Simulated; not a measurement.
The numbers below are computed, except where a source is named.
Ar I, configuration [Ar].

Level of theory: non-relativistic Kohn-Sham, TPSS, spin-polarised, spherical densities, point nucleus; meta-GGA in the generalised Kohn-Sham scheme (a radial shooting solver on a logarithmic mesh with Libxc functionals).

Energy parts (eV):
part                      energy
total                 -14355.895
kinetic                14339.167
electron-nucleus      -34159.128
Hartree                 6305.472
exchange-correlation    -841.406

Orbitals (lengths in bohr, moments of r in powers of bohr; r(max) is where P^2 peaks):
| orbital | occ. | eigenvalue (eV) | r(max) | <r> | <r^2> |
|---|---|---|---|---|---|
| 1s | 2 | -3116.040 | 0.05654 | 0.08613 | 0.009964 |
| 2s | 2 | -296.6641 | 0.3398 | 0.4155 | 0.2048 |
| 2p | 6 | -230.4386 | 0.2812 | 0.3773 | 0.1769 |
| 3s | 2 | -24.5297 | 1.178 | 1.414 | 2.324 |
| 3p | 6 | -10.4203 | 1.284 | 1.661 | 3.324 |

The highest occupied level is 3p at -10.420 eV. Summed over all electrons, <r^2> = 26.09 bohr^2, which gives a Langevin (diamagnetic) susceptibility term of -20.7 x 10^-6 cm^3/mol. The electron density at the nucleus is 3844 e/bohr^3. The density falls to 0.001 e/bohr^3 at r = 3.73 bohr. Virial ratio -V/T = 2.00117. For comparison, the ionisation energy in NIST's Atomic Spectra Database is 15.760 eV (measured). In exact Kohn-Sham theory the highest level is minus the ionisation energy, but local and semilocal functionals leave it too shallow, through self-interaction and a potential that decays too fast; potentials with the right tail come closer.

Cost: the calculation behind this took 0.08 s (wall time) on one thread (processor not recorded).
